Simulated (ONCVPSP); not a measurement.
Pseudopotential generation for Sn (Z = 50): ONCV, PBE, scalar-relativistic.

ONCVPSP 4.0.1 input, shortened (lines: element, Z, core and valence counts, functional; n l f; lmax; l rc ep ncon nbas qcut; lloc lpopt rc5 dvloc0; l nproj debl; icmod fcfact rcfact), PBE, scalar-relativistic:

```
  Sn 50.00    9    2        4      upf
    1    0    2.00
    2    0    2.00
    2    1    6.00
    3    0    2.00
    3    1    6.00
    3    2   10.00
    4    0    2.00
    4    1    6.00
    4    2   10.00
    5    0    2.00
    5    1    2.00
    1
    0    2.15    0.00    3    6    3.60
    1    1.90    0.00    3    6    4.30
    4    5    1.50    0.00
    0    1    2.20
    1    2    3.80
    3    4.25    1.40
```

All-electron outer shells of the reference configuration (PBE, scalar-relativistic, ld1.x):

| shell | level (eV) | outermost node (bohr) | outermost maximum (bohr) |
| --- | --- | --- | --- |
| 4p | -89.70 | 0.41 | 0.79 |
| 4d | -25.84 | 0.39 | 0.88 |
| 5s | -10.55 | 0.98 | 2.01 |
| 5p | -3.69 | 1.09 | 2.55 |

Q: Does the generator finish with these settings?

A: Yes, a potential is produced and its reference levels are reproduced.

Q: Estimate the cutoffs (Ha) at which the residual kinetic energy of the hardest occupied pseudo-wave falls to 1 and 0.1 mHa per electron.

A: 5.6 Ha and 12 Ha. The cutoffs count occupied waves only; projector 2 of the p channel, the hardest unoccupied one, needs 46 Ha at the loose tolerance.

Q: Does the potential have ghost states?

A: Ghosts flagged at negative energy: s at -66.5 eV; GHOST(+) flagged for p at 114.2 eV. A true bound ghost makes a file unfit for plane-wave use.

Its largest configuration-test error is -139 meV (5s2 5p0). 1 of 4 tests not solved or not reliable.

Run time: the ONCVPSP run behind this took 2.9 s (wall time) on one thread (processor not recorded).
